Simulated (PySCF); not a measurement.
**A survey of 29Si NMR shifts**

[PySCF 2.14.0 with density-fitted response routines: structure optimised with GFN2-xTB; σ from GIAO-PBE0/pcSseg-1; averaged over atoms made equivalent by symmetry, fast rotation or ring inversion; no solvent; non-relativistic; one computed conformer]

Shieldings were converted by a linear fit to measured shifts: 29Si: δ = 279.94 − 0.822σ (rms 8.9 ppm, 72 shifts, 25.8 ppm with the 6 outliers that the fit left out vs TMS, solution or neat liquid). Occasional misses reach two or three times the rms, and more in compound classes unlike the fitted ones.

Problem. Give the 29Si shifts of `C=C[Si@H](/C=C\C=C\F)OC`, `C=C[C@@H]1C[C@H]1[Si@@H](P)N[SiH3]`, `CN[Si@@H](O)N[SiH](N)N`, `C=C(C)[Si@@H](P)/C=C/[SiH2]N`, `[SiH3]O[C@@H]1C=C[C@@H](Cl)[C@@H]1[SiH3]`, `C=C(C)[C@@H]1C[SiH2]O[Si@@H]1Cl`, `CC#C/C=C(/CCF)[SiH2]O`, `CS[Si@@H]1NCC[Si@H]1C#N`, `C=C(/C=C\O/C=C/F)[SiH2]C`, `C#CC[C@](F)([SiH2]C)C(C)=O`.

Solution. 
| compound | environment | δ (ppm) |
| --- | --- | --- |
| C=C[Si@H](/C=C\C=C\F)OC | silicon bonded to 2 C, O, H | -27.4 |
| [CH2:1]=[CH:2][C@@H:3]1[CH2:4][C@H:5]1[Si@@H:6]([PH2:7])[NH:8][SiH3:9] | Si6: silicon bonded to C, N, P, H | -8.1 |
| [CH2:1]=[CH:2][C@@H:3]1[CH2:4][C@H:5]1[Si@@H:6]([PH2:7])[NH:8][SiH3:9] | Si9: silicon bonded to N, 3 H | -53.5 |
| [CH3:1][NH:2][Si@@H:3]([OH:4])[NH:5][SiH:6]([NH2:7])[NH2:8] | Si6: silicon bonded to 3 N, H | -33.7 |
| [CH3:1][NH:2][Si@@H:3]([OH:4])[NH:5][SiH:6]([NH2:7])[NH2:8] | Si3: silicon bonded to 2 N, O, H | -34.8 |
| [CH2:1]=[C:2]([CH3:3])[Si@@H:4]([PH2:5])/[CH:6]=[CH:7]/[SiH2:8][NH2:9] | Si4: silicon bonded to 2 C, P, H | -31.2 |
| [CH2:1]=[C:2]([CH3:3])[Si@@H:4]([PH2:5])/[CH:6]=[CH:7]/[SiH2:8][NH2:9] | Si8: silicon bonded to C, N, 2 H | -37.9 |
| [SiH3:1][O:2][C@@H:3]1[CH:4]=[CH:5][C@@H:6]([Cl:7])[C@@H:8]1[SiH3:9] | Si1: silicon bonded to O, 3 H | -39.0 |
| [SiH3:1][O:2][C@@H:3]1[CH:4]=[CH:5][C@@H:6]([Cl:7])[C@@H:8]1[SiH3:9] | Si9: silicon bonded to C, 3 H | -67.7 |
| [CH2:1]=[C:2]([CH3:3])[C@@H:4]1[CH2:5][SiH2:6][O:7][Si@@H:8]1[Cl:9] | Si8: silicon bonded to C, Cl, O, H, in a 5-membered ring | 0.9 |
| [CH2:1]=[C:2]([CH3:3])[C@@H:4]1[CH2:5][SiH2:6][O:7][Si@@H:8]1[Cl:9] | Si6: silicon bonded to C, O, 2 H, in a 5-membered ring | -11.7 |
| CC#C/C=C(/CCF)[SiH2]O | silicon bonded to C, O, 2 H | -34.3 |
| [CH3:1][S:2][Si@@H:3]1[NH:4][CH2:5][CH2:6][Si@H:7]1[C:8]#[N:9] | Si3: silicon bonded to N, S, Si, H, in a 5-membered ring | -12.6 |
| [CH3:1][S:2][Si@@H:3]1[NH:4][CH2:5][CH2:6][Si@H:7]1[C:8]#[N:9] | Si7: silicon bonded to 2 C, Si, H, in a 5-membered ring | -66.3 |
| C=C(/C=C\O/C=C/F)[SiH2]C | silicon bonded to 2 C, 2 H | -47.3 |
| C#CC[C@](F)([SiH2]C)C(C)=O | silicon bonded to 2 C, 2 H | -35.0 |

Cost: 10 timed runs behind this (PBE0/pcSseg-1 NMR shielding; inputs of 19 to 23 atoms) needed 50 s to 2.1 min of wall time each (median 89 s), on one thread of various Arm Neoverse and Intel Xeon processors. The hosts were shared with other jobs.
